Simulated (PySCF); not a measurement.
# Distorted geometries of [Sm(Cp)]+

[Sm(Cp)]+ (singlet in the valence; each metal's 4f electrons, 6 of them, lie in its core potential, out of spins and levels). PySCF 2.14.0, RKS PBE0, Sm lcecp-0-SVP with ECP52, C def2-SVP, H def2-SVP; non-relativistic Hamiltonian with scalar-relativistic core potentials where named; density fitting; no spin-orbit coupling. Relaxed geometry:

```xyz
11

Sm    0.0000    0.0000   -0.6959
C     1.2070    0.0000    1.7380
C     0.3730    1.1479    1.7380
C    -0.9765    0.7094    1.7380
C    -0.9765   -0.7094    1.7380
C     0.3730   -1.1479    1.7380
H     2.2974    0.0000    1.8000
H     0.7099    2.1849    1.8000
H    -1.8586    1.3504    1.8000
H    -1.8586   -1.3504    1.8000
H     0.7099   -2.1849    1.8000
```

Task: Order these distorted geometries by energy above the relaxed one, lowest first.
A.
```xyz
11

Sm   -0.0125   -0.0153   -0.7113
C     1.2357    0.0953    1.8007
C     0.4108    1.1600    1.6522
C    -0.9491    0.7708    1.6328
C    -0.9105   -0.6979    1.7715
C     0.3169   -1.1796    1.7764
H     2.2597   -0.0391    1.7829
H     0.6996    2.1596    1.8410
H    -1.9075    1.4390    1.9023
H    -1.7835   -1.4124    1.6973
H     0.6404   -2.2804    1.8483
```
B.
```xyz
11

Sm    0.0339   -0.0572   -0.6478
C     1.2794   -0.0479    1.7942
C     0.2907    1.1136    1.7613
C    -0.9371    0.7552    1.6709
C    -0.9724   -0.6671    1.6926
C     0.3510   -1.1751    1.7937
H     2.3239    0.0824    1.7234
H     0.7051    2.2004    1.7790
H    -1.8756    1.3716    1.7914
H    -1.8726   -1.3908    1.8317
H     0.6736   -2.1852    1.8036
```
C.
```xyz
11

Sm   -0.1084    0.1281   -0.8689
C     1.1320    0.1362    1.6878
C     0.5081    0.8761    1.7893
C    -1.0358    0.8674    1.7770
C    -1.1677   -0.6429    1.7724
C     0.5104   -1.2340    1.6167
H     2.3182    0.0298    1.6941
H     0.6224    1.9081    1.7947
H    -1.8289    1.5605    1.8914
H    -1.7435   -1.3170    1.9464
H     0.7932   -2.3121    1.8932
```

Result: B (1.13 eV), A (1.25 eV), C (14.13 eV).

Task: Which forces (eV/Å) act in the one that lies 1.13 eV up?

Result: 
```
Sm   0.18 -0.01 -0.56
C   -5.68  1.08 -0.48
C   10.08  3.36  0.21
C   -7.52 -1.84  0.73
C   -1.39 -2.91  0.68
C    1.26  2.49 -0.27
H    1.46 -0.23  0.29
H   -0.86 -1.74  0.04
H    1.09 -0.43 -0.37
H    1.32  1.57 -0.41
H    0.07 -1.33  0.16
```
Forces carry noise of the integration grid, about 0.01 to 0.03 eV/Å.

An lcecp potential fixes the number of 4f electrons, so in runs with it no electron can move into or out of that shell.

Time and hardware: 4 timed runs behind this (inputs of 11 atoms) took 5.6 to 30 s of wall time each, on 2 threads of Arm Neoverse V2. The hosts were shared with other jobs, which can slow a run.
